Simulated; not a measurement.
Results of a calculation; reference values are marked as such.
Problem. The californium ion Cf2.75+, configuration [Hg] 5f(up 5, down 5) 6p(up 2.75, down 2.5) (fractional occupations, a model configuration). Code: a radial shooting solver on a logarithmic mesh with Libxc functionals. Model: scalar-relativistic Kohn-Sham, PBE, spin-polarised, spherical densities, finite nucleus; Fermi nuclear charge, rms radius 5.84 fm (estimated from 0.836 A^(1/3) + 0.57 fm). Some entries of the table are withheld. Estimate them.

| orbital | occ. | eigenvalue (eV) | <1/r> (bohr^-1) |
|---|---|---|---|
| 1s up | 1 | -135510.4 | 138.0 |
| 1s down | 1 | -135510.4 | 138.0 |
| 2s up | 1 | -25991.60 | 32.58 |
| 2s down | 1 | -25991.59 | 32.58 |
| 2p up | 3 | -21091.90 | 26.21 |
| 2p down | 3 | -21091.89 | 26.21 |
| 3s up | 1 | -6710.881 | 11.94 |
| 3s down | 1 | -6710.875 | 11.94 |
| 3p up | 3 | -5370.248 | 10.17 |
| 3p down | 3 | -5370.242 | 10.17 |
| 3d up | 5 | -4316.289 | 9.355 |
| 3d down | 5 | -4316.283 | 9.355 |
| 4s up | 1 | -1788.273 | 5.229 |
| 4s down | 1 | -1788.262 | 5.229 |
| 4p up | 3 | -1351.366 | 4.520 |
| 4p down | 3 | -1351.355 | 4.520 |
| 4d up | 5 | -950.0607 | 4.080 |
| 4d down | 5 | -950.0489 | 4.080 |
| 4f up | 7 | -539.0475 | 3.742 |
| 4f down | 7 | -539.0362 | 3.742 |
| 5s up | 1 | -425.1974 | 2.407 |
| 5s down | 1 | -425.1750 | 2.407 |
| 5p up | 3 | -286.1461 | 2.054 |
| 5p down | 3 | -286.1272 | 2.054 |
| 5d up | 5 | (1) | (2) |
| 5d down | 5 | (3) | (4) |
| 6s up | 1 | -80.1249 | 1.021 |
| 6s down | 1 | -79.9664 | 1.022 |
| 6p up | 2.75 | -47.6440 | 0.7964 |
| 6p down | 2.5 | -47.4589 | 0.7963 |
| 5f up | 5 | -27.9189 | 1.155 |
| 5f down | 5 | -27.8209 | 1.156 |

Solution. 
(1) 5d up eigenvalue (eV): -150.4430
(2) 5d up <1/r> (bohr^-1): 1.720
(3) 5d down eigenvalue (eV): -150.4145
(4) 5d down <1/r> (bohr^-1): 1.720

Time and hardware: the run behind this took 0.33 s of wall time on one thread (processor not recorded).
